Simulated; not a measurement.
CH8O2Si2, SMILES `C[SiH](O)[SiH2]O`, relaxed with RKS PBE0-D4/def2-TZVP from a PBE-D4/def2-SVP geometry. The force threshold is 0.005 eV/Å; the program also tests the step.

The species carries charge 0 and has multiplicity 1.

Start:

```xyz
13

C     0.201   -1.438   -1.597
Si   -0.647   -0.637   -0.121
O    -0.178   -1.373    1.325
Si    0.046    1.582    0.316
O     0.417    1.318    1.965
H    -0.048   -2.518   -1.644
H     1.303   -1.340   -1.530
H    -0.140   -0.969   -2.543
H    -2.142   -0.722   -0.322
H     0.105   -0.683    1.965
H     1.276    2.037   -0.440
H    -0.983    2.678    0.160
H     0.791    2.063    2.467
```

```
         step  energy (eV)  largest force (eV/Å)  largest move (Å)
            1  -21009.8623                 0.957             0.000
            2  -21009.9294                 0.656             0.076
            3  -21009.9473                 0.265             0.069
            4  -21009.9584                 0.111             0.073
            5  -21009.9598                 0.056             0.024
            6  -21009.9600                 0.021             0.004
            7  -21009.9601                 0.014             0.011
            8  -21009.9602                 0.014             0.011
            9  -21009.9604                 0.015             0.027
           10  -21009.9605                 0.044             0.050
           11  -21009.9607                 0.055             0.009
           12  -21009.9609                 0.010             0.011
           13  -21009.9610                 0.020             0.039
14 (rejected)  -21009.9610                 0.071             0.060
           15  -21009.9611                 0.012             0.030
           16  -21009.9612                 0.029             0.033
           17  -21009.9612                 0.014             0.005
           18  -21009.9612                 0.006             0.004
           19  -21009.9612                 0.003             0.007
           20  -21009.9612                 0.003             0.006
```

End:

```xyz
13

C     0.154   -1.406   -1.616
Si   -0.576   -0.649   -0.080
O    -0.046   -1.498    1.238
Si    0.108    1.564    0.341
O     0.305    1.505    1.995
H    -0.127   -2.459   -1.687
H     1.244   -1.340   -1.609
H    -0.218   -0.897   -2.510
H    -2.065   -0.706   -0.179
H     0.097   -0.965    2.026
H     1.395    1.936   -0.322
H    -0.878    2.619   -0.040
H     0.607    2.295    2.445
```

It took 79 s on 4 threads of a server CPU on a shared host, with 0.61 GiB of host memory at the peak.
